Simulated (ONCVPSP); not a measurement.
## protactinium (Pa): ONCV pseudisation with LDA (Perdew-Zunger), scalar-relativistic reference atom.

```json
{"Element": "Pa", "Generator": "ONCVPSP 4.0.1", "Type": "optimised norm-conserving Vanderbilt (ONCV)", "Functional": "LDA (Perdew-Zunger)", "Relativity": "scalar-relativistic", "Frozen core": "[Xe] 4f14 5d10", "Valence charge": "13", "Reference configuration": "5f2 6s2 6p6 6d1 7s2", "Partial waves": "6s+7s: rc 2.40 bohr, ncon 4, nbas 7, qcut 5.3 1/bohr, 2 projectors; 6p: rc 3.20 bohr, ncon 4, nbas 8, qcut 3.7 1/bohr, 2 projectors, debl 3.3 Ha; 6d: rc 4.00 bohr, ncon 4, nbas 9, qcut 3.5 1/bohr, 3 projectors, debl 3.8 Ha; 5f: rc 1.85 bohr, ncon 5, nbas 9, qcut 10.3 1/bohr, local", "Local potential": "the f channel", "Core correction": "Teter function, fcfact 4.75, rcfact 1.6"}
```

All-electron outer shells of the reference configuration (LDA (Perdew-Zunger), scalar-relativistic, ld1.x):

```tsv
shell	level (eV)	outermost node (bohr)	outermost maximum (bohr)
5d	-93.14	0.43	0.82
6s	-45.90	0.80	1.39
6p	-22.53	0.91	1.65
7s	-4.33	1.79	3.54
6d	-2.51	1.10	2.49
5f	-2.50	0.45	1.11
```

Results:

| Item | Value |
| --- | --- |
| Cutoffs needed | 38 Ha and 43 Ha (the cutoffs (Ha) at which the residual kinetic energy of the hardest occupied pseudo-wave falls to 1 and 0.1 mHa per electron) |
| Ghost test | ghosts flagged at negative energy: s at -149.0 eV; GHOST(+) flagged for p at 23.4 eV, d at 118.9 eV, d at 207.4 eV; a true bound ghost makes a file unfit for plane-wave use |
| Configuration tests | 1 of 4 tests not solved or not reliable |
| rms error of d²Exc/dni dnj | 6.13 mHa without and 1.39 mHa with the model core |

Generation and tests took about 6.9 s on one core of a shared server CPU.
